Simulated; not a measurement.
Isomers of C₃H₅AgN₂O (singlet), relaxed with r2SCAN-D4/def2-SVP; total energies from the program at ωB97M-V/def2-TZVP.

```json
{"isomer": "A", "description": "Ag(IH)(OH) (C₃H₅AgN₂O)", "energy (Eh)": "-448.99328"}
{"isomer": "B", "description": "Ag(pzH)(OH) (C₃H₅AgN₂O)", "energy (Eh)": "-448.98420"}
```

In the def2 sets Ag takes a core potential; there is no spin–orbit coupling.

Q: Work out the relative energies (1 Eh = 2625.5 kJ/mol) and the Boltzmann populations at 298 K from electronic energies alone (R = 8.314 J/mol/K).

A: ΔE: A 0.0, B 23.8 kJ/mol. RT = 2.48 kJ/mol. Factors exp(−ΔE/RT): A 1, B 6.79e-05; sum 1.000. Populations: A 100.0 %, B 0.0 %. Zero-point energy, vibrational entropy and symmetry numbers are left out and can shift these; an error of 4 kJ/mol changes a ratio by a factor of 5.0. Over the other density-functional and correlated levels in def2 sets, the gap between A and B ranges from 19 to 24 kJ/mol.

Of two timed runs behind this (wB97M-V/def2-TZVP single point; inputs of 12 atoms), the shorter took 11 s of wall time and the longer 12 s, on 4 threads of Arm Neoverse V2. The hosts were shared with other jobs. The program was a development build.
